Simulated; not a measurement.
Results of a calculation; reference values are marked as such.
Effect of the nuclear size on the actinium ion Ac2+, [Rn] 7s1. Code: a radial shooting solver on a logarithmic mesh with Libxc functionals. Model: Dirac Kohn-Sham, exchange-only LDA, spin-unpolarised, spherical densities, finite nucleus; Fermi nuclear charge, rms radius 5.6697 fm. The rms radius is varied about that value; shifts are against it.

rms radius (fm)  total energy shift (eV)  density at nucleus (e/bohr^3)  1s1/2 shift (meV)  2s1/2 shift (meV)  5p1/2 shift (meV)  6s1/2 shift (meV)  6p1/2 shift (meV)  7s1/2 shift (meV)  7p1/2 (empty) shift (meV)
4.8079                             -75.2                       5.26e+06             -29400              -4790             -0.294              -12.5              0.941              -1.90                      0.373
5.4202                             -22.4                       4.94e+06              -8740              -1430             -0.091              -3.72              0.280             -0.564                      0.111
5.6697                                 0                      4.825e+06              0.000              0.000              0.000              0.000              0.000              0.000                      0.000
6.1743                              46.7                      4.614e+06              18300               2980              0.198               7.77             -0.582               1.18                     -0.231
6.9057                               118                      4.351e+06              46000               7500              0.520               19.6              -1.46               2.96                     -0.581

Slopes of the eigenvalues against <r^2> in GHz/fm^2, as finite differences over the two radii next to the reference (eigenvalue slopes, not the field-shift constants of lines): 1s1/2 747000, 2s1/2 122000, 5p1/2 7.99, 6s1/2 318, 6p1/2 -23.8, 7s1/2 48.1, 7p1/2 (empty) -9.45.

Time and hardware: 5 timed runs behind this needed 0.24 to 0.25 s of wall time each (median 0.24 s), on one thread of Arm Neoverse N1. The hosts were shared with other jobs, which can slow a run.
